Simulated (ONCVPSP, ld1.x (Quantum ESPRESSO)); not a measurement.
Hardness and transferability of assorted potentials

Generated with ld1.x 7.5 (TM, RRKJ, ultrasoft, PAW), atompaw 4.2 or ONCVPSP 4.0.1. The cutoff is in Ry: for ld1.x and atompaw files where the sum of valence levels is converged to 10 mRy in a Bessel basis, for ONCV files where the hardest occupied wave has 1 mHa per electron of residual kinetic energy. The error is the largest all-electron minus pseudo excitation energy over each file’s own test configurations (ionisations up to +4, promotions, holes and added fractions of an electron), all of which were solved. The labels leave out finer settings (local radius, basis sizes, second energies), which also bear on the numbers. Spin-polarised tests are not counted. The rows are a selection from randomly drawn settings: files with unsolved tests, undetermined cutoffs or missed reference levels are left out.

A true bound ghost makes a file unfit for plane-wave use even where its test errors are small: the radial tests pick states by their node count and pass the ghost by.

| element | potential | cutoff (Ry) | largest error (meV) | bound ghosts |
| --- | --- | --- | --- | --- |
| Fe | ONCV, LDA (Perdew-Wang 92), scalar-relativistic, rc 2.15/2.05/1.20 (spd), local smoothed, core correction yes, reference 3d6 4s2, qcut 3.7/3.3/13.1, projectors 2/1/3 | 138 | -227 | s, p |
| Te | TM, BP86, scalar-relativistic, rc 1.90/1.65/1.60 (spd), local s, core correction yes, reference 4d10 5s2 5p4 | 90 | -346 | p |
| W | ONCV, PBE, scalar-relativistic, rc 1.55/1.95/2.60 (spd), local smoothed, core correction no, reference 5s2 5p6 5d4 6s1, qcut 7.5/7.8/6.7, projectors 2/2/2 | 45 | +4.9 | d |
| Re | ONCV, PBEsol, scalar-relativistic, rc 1.45/1.95/2.30/1.05 (spdf), local smoothed, core correction yes, reference 4f14 5s2 5p6 5d5 6s1.5, qcut 6.4/8.6/6.4/13.8, projectors 2/2/3/2 | 697 | -9.0 | s, d |
| Hg | ONCV, PBEsol, scalar-relativistic, rc 1.50/1.35/2.20 (spd), local smoothed, core correction no, reference 5s2 5p6 5d10, qcut 10.5/8.5/6, projectors 1/2/2 | 68 | -1186 | none |
| Ra | TM, revPBE, scalar-relativistic, rc 3.90/3.35/4.20 (spd), local s, core correction no, reference 6p6 6d0 7s1.5 7p0 | 8 | -421 | none |
| U | ONCV, BLYP, scalar-relativistic, rc 2.35/1.80/3.05/1.20 (spdf), local smoothed, core correction yes, reference 5f3 6s2 6p6 6d1 7s1.75, qcut 4.5/5.1/2.7/10.7, projectors 2/1/2/2 | 108 | -13 | s, p, d |

Question: Fill in the row for Zn: TM, PBEsol, fully relativistic, rc 2.30/2.70/2.10 (spd), local smoothed, core correction yes, reference 4s2 4p0.

Answer: cutoff 10 Ry, largest error -276 meV, bound ghosts: d3/2, d5/2.

Timing: 8 timed runs behind this took 2.3 to 8 s of wall time each (median 5.5 s), on one thread (processor not recorded).
